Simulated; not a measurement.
Reactions of Cl$_{2}$FHNV (`[NH]=[V]([F])([Cl])[Cl]`).

Gas-phase electronic energies from the program, PBE0-D4/def2-TZVP geometries. CCSD(T)/CBS adds triple-zeta CCSD(T) − MP2 to the extrapolated MP2 energy (def2 sets, frozen cores). This one scheme is used for every species. Functionals use def2-TZVPP. For V outer-core shells are correlated without core-valence functions, which leaves a few kJ/mol of doubt a bond. Scalar relativity is left out up to krypton. Each species was taken in one conformer, which may not be the lowest.

| reaction | ωB97M-V (kJ/mol) | CCSD(T)/CBS(def2) (kJ/mol) |
| --- | --- | --- |
| `[NH]=[V]([F])([Cl])[Cl]` + CH₄ → `[CH3][V](=[NH])([Cl])[Cl]` + H–F | 143 | 128 |
| `[NH]=[V]([F])([Cl])[Cl]` + CH₄ → `[CH3][V](=[NH])([F])[Cl]` + HCl | 134 | 134 |
| `[NH]=[V]([F])([Cl])[Cl]` + HCl → `[NH]=[V]([Cl])([Cl])[Cl]` + H–F | 7 | -9 |
| `[NH]=[V]([F])([Cl])[Cl]` + H–F → `[NH]=[V]([F])([F])[Cl]` + HCl | -8 | 6 |
| `[NH]=[V]([F])([Cl])[Cl]` + NH₃ → `[NH]=[V]([NH2])([Cl])[Cl]` + H–F | 48 | 30 |

Largest T1 diagnostic: 0.031, for `[NH]=[V]([F])([Cl])[Cl]`, so its coupled-cluster energy is less sure.

Wall times of runs on species here: CCSD(T)/def2-TZVPP single point (10 runs), 0.25 s to 9.3 min each. They ran on 2 to 4 threads of various AMD EPYC, Arm Neoverse and Intel Xeon processors (where recorded), plus one NVIDIA H100 GPU for one of the runs. Some shared hosts and GPUs; development build.
